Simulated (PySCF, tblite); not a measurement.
C₆H₆O₂.
Structure used (GFN2-xTB), in Å, numbered top down from 1:
```xyz
14
C6H6O2 angstrom
C      3.1615    0.1617   -0.5116
C      1.8757    0.0289   -0.3021
C      0.6434   -0.1009   -0.1017
C     -0.6559   -0.2310    0.1073
C     -1.3459   -1.5526    0.2335
C     -1.5134    0.9627    0.2288
O     -2.7058    0.9313    0.4158
O     -0.8364    2.1189    0.1099
H      3.6178    1.1347   -0.5959
H      3.8082   -0.6960   -0.6052
H     -1.8397   -1.6172    1.2025
H     -2.1196   -1.6338   -0.5290
H     -0.6403   -2.3713    0.1274
H     -1.4502    2.8643    0.1980
```

Method used: CAM-B3LYP/def2-SVPD in PySCF (dipole) on a GFN2-xTB geometry, gas phase.

Take the most abundant isotopes and a rigid rotor. The values belong to one conformer with, in the numbering `[CH2:1]=[C:2]=[C:3]=[C:4]([CH3:5])[C:6](=[O:7])[OH:8]`, C3–C4–C6–O7 180°, C4–C6–O8–H 180°.

Problem. Give the principal moments of inertia and the rotational constants in MHz.

Solution. Ia = 130.95, Ib = 396.96, Ic = 524.81 u·Å²; 505379 MHz·u·Å²/I gives A = 3859, B = 1273, C = 963.0 MHz.

Problem. Classify the top.

Solution. An asymmetric top; Ray's κ = -0.786.

Problem. Is it planar, by Δ = Ic − Ia − Ib?

Solution. Not planar: Δ = Ic − Ia − Ib = -3.10 u·Å². For a rigid frame Δ = −2 Σ m c², so Σ m c² = 1.55 u·Å² lies off the ab plane, practically all of it from hydrogen. The atom farthest from that plane is 0.88 Å away.

Problem. Which lines would a microwave search look for?

Solution. The dipole components are |μa| = 2.40 D, |μb| = 0.31 D, |μc| = 0.00 D; the mirror of this Cs structure is the ab plane, so μc vanishes by symmetry and there are no c-type lines. Intensities carry the squares of the components, which stand as 1.00 : 0.02 (a : b). Some lines, for components of 0.1 D or more:

```
type  branch         J(Ka,Kc)    MHz  lower level (cm⁻¹)
   b       R  2(0,2) ← 1(1,1)   1860               0.161
   b       Q  4(1,3) ← 4(0,4)   4600               0.733
   b       Q  3(2,1) ← 3(1,2)   7441               0.569
   b       R  3(1,3) ← 2(0,2)   8530               0.223
   b       Q  3(2,2) ← 3(1,3)   9170               0.507
   b       Q  4(2,3) ← 4(1,4)   9819               0.783
   b       R  4(1,4) ← 3(0,3)  10201               0.443
   b       R  2(2,1) ← 1(1,0)  12541               0.171
   b       R  3(2,2) ← 2(1,1)  14467               0.331
   b       R  4(3,1) ← 3(2,2)  22725               0.813
```

Problem. Estimate the classical rotational partition function at 50 K, 100 K and 298.15 K.

Solution. Point group Cs, symmetry number σ = 1; q = (√π/σ)·√((kT/h)³/(ABC)), k/h = 20836.6 MHz/K: 27400 at 50 K, 77500 at 100 K, 399000 at 298.15 K.

Its GFN2-xTB frequencies are all real (lowest 37 cm⁻¹). These are rigid-rotor constants of the computed structure; measured ground-state constants (B0) also hold zero-point vibration. A rigid rotor knows nothing of internal rotation, which can split or shift real lines.

Time: 75 s. Hardware: one thread, Arm Neoverse N1, no GPU, shared host. This is the CAM-B3LYP/def2-SVPD job that gave the dipole, with the excitations it also computed.
